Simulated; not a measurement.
Reactions of C₂H₁₀BNSi, SMILES `BN([SiH3])CC`.

Calculated with an electronic-structure code (gas phase, PBE0-D4/def2-TZVP geometries, no zero-point term in ΔE). CCSD(T)/CBS adds triple-zeta CCSD(T) − MP2 to the extrapolated MP2 energy (def2 sets, frozen cores). This one scheme is used for every species. Functionals use def2-TZVPP. B3LYP here is the variant with VWN-RPA as its local correlation; programs differ in this. One conformer a species, not always the lowest.

| reaction | CCSD(T)/CBS(def2) (kcal/mol) |
| --- | --- |
| `BN([SiH3])CC` + `C=NCO` → `C=NCO[SiH3]` + `BNCC` | -13.0 |
| `BN([SiH3])CC` + `O[SiH2][SiH2]O` → `O[SiH2][SiH2]O[SiH3]` + `BNCC` | ? |
| `BN([SiH3])CC` + `CB(N)N` → `BNB(C)N` + `CCN[SiH3]` | 3.4 |
| `BN([SiH3])CC` + `O[Si]1(Cl)CO1` → `[SiH3]O[Si]1(Cl)CO1` + `BNCC` | -16.2 |
| `BN([SiH3])CC` + `N[SiH3]` → `BN[SiH3]` + `CCN[SiH3]` | 1.5 |
| `BN([SiH3])CC` + `C=C=C=N` → `CC=C=C=N` + `BN(C)[SiH3]` | -2.1 |
| `BN([SiH3])CC` + `[NH2][AlH2]` → `B[NH][AlH2]` + `CCN[SiH3]` | ? |
| `BN([SiH3])CC` + H₂ → BH₃ + `CCN[SiH3]` | ? |
| `BN([SiH3])CC` + `ClC1C=C1` → `[SiH3]C1=CC1Cl` + `BNCC` | 2.5 |
| `BN([SiH3])CC` + `C=CS` → `C=CSCC` + `BN[SiH3]` | -7.7 |

(1) Fill in the missing values. (Best estimate.)

Largest T1 diagnostic: 0.016, for `C=C=C=N`.

Answers

(1) The calculation gave: `BN([SiH3])CC` + `O[SiH2][SiH2]O` → `O[SiH2][SiH2]O[SiH3]` + `BNCC`: -16.1 kcal/mol; `BN([SiH3])CC` + `[NH2][AlH2]` → `B[NH][AlH2]` + `CCN[SiH3]`: +4.8 kcal/mol; `BN([SiH3])CC` + H₂ → BH₃ + `CCN[SiH3]`: +32.1 kcal/mol.

Wall times of runs on species here (2 to 15 atoms): PBE0-D4/def2-TZVPP single point (24 runs), 0.05 to 10 s each on 2 to 4 threads, plus one NVIDIA H100 GPU for one of the runs; PBE0-D4/def2-TZVP vibrational analysis (20 runs), 0.15 s to 7.2 min each on 2 to 4 threads. They ran on various AMD EPYC, Arm Neoverse and Intel Xeon processors (where recorded). Some hosts and some GPUs were shared, and the program was a development build.
